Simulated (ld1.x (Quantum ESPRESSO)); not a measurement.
# PBE PAW dataset for lanthanum, fully relativistic all-electron reference.

ld1.x (Quantum ESPRESSO) 7.5 input, shortened:

```
&input
   title='La', zed=57., rel=2, dft='PBE', iswitch=3,
   config='[Xe] 4f0 5d1 6s1 6p1', rel_dist='average'
 /
 &inputp
   pseudotype=3, lpaw=.true., tm=.true., lloc=-1, rcloc=2.85,
   nlcc=.false.,
   which_augfun='PSQ', rmatch_augfun_nc=.true.
 /
8
5S  1  0   2.00   0.00  2.15  2.65  0.0
6S  2  0   1.00   0.00  2.15  2.65  0.0
5P  2  1   6.00   0.00  3.30  3.85  0.0
6P  3  1   1.00   0.00  3.30  3.85  0.0
5D  3  2   1.00   0.00  2.25  3.10  0.0
5D  3  2   0.00   1.95  2.25  3.10  0.0
4F  4  3   0.00   0.00  1.05  1.35  0.0
4F  4  3   0.00   0.65  1.05  1.35  0.0
 &test
   configts(1)='4f0 5s2 5p6 5d1 6s1 6p1'
 /
```

Open shells are filled in proportion to 2j + 1 (rel_dist='average').

Task: Does this generation succeed?

Result: No. ld1.x (Quantum ESPRESSO) 7.5 stopped with "run_pseudo: Errors in PS-KS equation": the pseudo-atom solver did not find the valence states with the expected number of nodes, which is the usual sign of a ghost state. Before that it printed "Warning: n=3, l=1 expected 1 nodes, found 0".

Time and hardware: the calculation behind this lasted 2 s of wall time on one thread (processor not recorded).
